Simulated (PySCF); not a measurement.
B(F)(vinyl)(OH) (C₂H₄BFO), SMILES C=CB(O)F. Atoms are numbered in the order given.

```xyz
9

B      0.2462     0.2550     0.4089
F      1.3897     0.3926     1.0753
C      0.1962    -0.7384    -0.7997
C     -0.8940    -0.9722    -1.5398
H      1.1156    -1.2790    -1.0554
H     -0.9000    -1.6742    -2.3800
H     -1.8518    -0.4715    -1.3463
O     -0.7901     1.0011     0.8452
H     -1.5939     0.8713     0.3341
```

Coordinates come from a PBE0-D3(BJ)/def2-SVP optimisation. The values are those of a single conformer.

These are CAM-B3LYP/def2-TZVP (PySCF) values and carry that method's errors.

Atomic charges (e):

| atom | Mulliken | IAO | meta-Löwdin |
|---|---|---|---|
| B1 | 0.37 | 0.63 | 0.54 |
| F2 | -0.25 | -0.34 | -0.31 |
| C3 | ___ | -0.32 | -0.24 |
| C4 | ___ | -0.25 | -0.20 |
| H5 | 0.12 | 0.16 | 0.13 |
| H6 | 0.14 | 0.16 | 0.13 |
| H7 | 0.09 | 0.13 | 0.10 |
| O8 | ___ | -0.54 | -0.50 |
| H9 | ___ | 0.38 | 0.36 |

**Question.** Some entries are withheld; supply them. (The exact figures need the calculation; the answer reports its results.)

**Answer.** 
- C3, Mulliken: -0.19
- C4, Mulliken: -0.22
- O8, Mulliken: -0.38
- H9, Mulliken: 0.32

**Question.** Give the Mayer and Wiberg (Löwdin basis) orders of the bonds. (The exact figures need the calculation; the answer reports its results.)

**Answer.** 
```tsv
bond	Mayer	Wiberg
B1–F2	1.17	2.05
B1–C3	1.04	1.19
C3–C4	1.83	2.12
C3–H5	0.95	0.80
C4–H6	0.96	0.89
C4–H7	0.97	0.88
B1–O8	1.38	2.02
O8–H9	0.88	0.94
```
